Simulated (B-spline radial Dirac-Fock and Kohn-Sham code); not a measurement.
**Magnetic form factor of the 3d shell of Es⁷⁸⁺**

System: einsteinium as Es⁷⁸⁺ in the configuration [Ar] 3d3.

The run's input, task.json:

```json
{"items": [{
  "Z": 99,
  "q": 78,
  "cfg": [[1, 0, 2], [2, 0, 2], [2, 1, 6], [3, 0, 2], [3, 1, 6], [3, 2, 3]],
  "A": 252,
  "rrms": 5.8505,
  "do": ["scatter"],
  "s": [0.0, 0.05, 0.1, 0.15, 0.2, 0.25, 0.3, 0.35, 0.4, 0.45, 0.5, 0.6, 0.7, 0.8, 0.9, 1.0, 1.1, 1.2, 1.4, 1.6, 1.8, 2.0, 2.5, 3.0, 3.5, 4.0, 5.0, 6.0],
  "pz": [0, 0.1, 0.14, 0.21, 0.3, 0.44, 0.63, 0.91, 1.3, 1.9, 2.7, 3.9, 5.7, 8.2, 12.0, 17.0, 25.0, 36.0, 52.0, 75.0, 110.0],
  "hv_scatter": [1000, 5000, 10000, 20000, 30000, 50000, 200000, 1000000]
}]}
```

Launch: `python xray_run.py task.json out`

These are calculated numbers from a radial atomic solver; the model is configuration-average Dirac-Fock orbitals. ⟨j_K⟩ is the integral of the 3d radial density with the spherical Bessel function j_K(4πsr), s = sin θ/λ.

```
s (Å⁻¹)    ⟨j0⟩    ⟨j2⟩    ⟨j4⟩
      0  1.0000  0.0000  0.0000
   0.05  0.9997  0.0001  0.0000
    0.1  0.9988  0.0005  0.0000
   0.15  0.9974  0.0011  0.0000
    0.2  0.9953  0.0019  0.0000
   0.25  0.9927  0.0029  0.0000
    0.3  0.9895  0.0042  0.0000
   0.35  0.9857  0.0057  0.0000
    0.4  0.9814  0.0074  0.0000
   0.45  0.9765  0.0093  0.0000
    0.5  0.9711  0.0115  0.0001
    0.6  0.9587  0.0164  0.0001
    0.7  0.9442  0.0220  0.0002
    0.8  0.9277  0.0284  0.0003
    0.9  0.9094  0.0355  0.0005
      1  0.8894  0.0431  0.0008
    1.1  0.8678  0.0513  0.0012
    1.2  0.8447  0.0599  0.0016
    1.4  0.7947  0.0781  0.0029
    1.6  0.7406  0.0972  0.0047
```

Radial moments of the shell: ⟨r²⟩ = 0.01590, ⟨r⁴⟩ = 0.0004218, ⟨r⁶⟩ = 1.681e-05 in powers of bohr.
